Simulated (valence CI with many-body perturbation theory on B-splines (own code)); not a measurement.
## Energy levels of At⁶⁴⁺

Computed by relativistic CI+MBPT: three valence electrons over a frozen Dirac-Fock core [Ar], a basis of 9 s, 9 p, 10 d, 8 f, 5 g, 3 h, 1 i functions for each j, with the one-electron correlation potential Σ1, the two-electron term Σ2, the three-electron term Σ3, Breit, model QED; selected CI, second order for the rest (own B-spline code, finite nucleus).

The last digits are not significant, and no measured levels were compared; by estimate large intervals hold to a few tenths of a per cent, small ones and those within an open d or f shell to about a per cent. The list stops below the first excitations out of the core. Only levels of the ground parity were solved; by the run's estimate the other parity begins above the list, which can be wrong where configurations are misplaced.

Levels 1 to 8 of 8, with energies above the lowest level, (3d3/2^3) J=3/2. "Leading %" is the weight of the configuration and term that name the level; weights of strongly mixed levels are sums over their largest components and can fall short. In the jj column 3d3/2^4 stands for four electrons in 3d with j = 3/2. Lifetimes count E1, E2, E3, M1 and M2 decay at the calculated energies, and are blank where another channel may lead or the interval is too uncertain; long ones can be off by a factor of two.

| No. | Configuration | Term | J | E (cm⁻¹) | Leading % | Leading jj | g | Lifetime |
| --- | --- | --- | --- | --- | --- | --- | --- | --- |
| 1 | 3d3 | 2D | 3/2 | 0 | 42 | 3d3/2^3 (100 %) | 0.742 |  |
| 2 | 3d3 | 4F | 5/2 | 1066100 | 79 | 3d3/2^2 3d5/2 (100 %) | 1.052 | 37.9 ns |
| 3 | 3d3 | 4P | 3/2 | 1124200 | 38 | 3d3/2^2 3d5/2 (100 %) | 1.147 | 48.2 ns |
| 4 | 3d3 | 2H | 9/2 | 1154400 | 49 | 3d3/2^2 3d5/2 (100 %) | 1.018 |  |
| 5 | 3d3 | 2G | 7/2 | 1162900 | 51 | 3d3/2^2 3d5/2 (99 %) | 1.023 | 66.5 μs |
| 6 | 3d3 | 4P | 1/2 | 1176400 | 56 | 3d3/2^2 3d5/2 (100 %) | 1.769 | 131 ns |
| 7 | 3d3 | 2D | 5/2 | 1413800 | 50 | 3d3/2^2 3d5/2 (99 %) | 1.200 | 560 ns |
| 8 | 3d3 | 4F | 7/2 | 2211700 | 71 | 3d3/2 3d5/2^2 (100 %) | 1.126 | 22.5 ns |

The ionisation energy to 3d2 3F_2 of the next ion comes out as 7231.2 eV (NIST: 7230 ± 24 eV (theoretical)). All 8 levels together are meant to be complete up to 2256500 cm⁻¹.

Timing: the run behind this took 41 s of wall time on one thread of Arm Neoverse V1. The host was shared, so the time is rough.
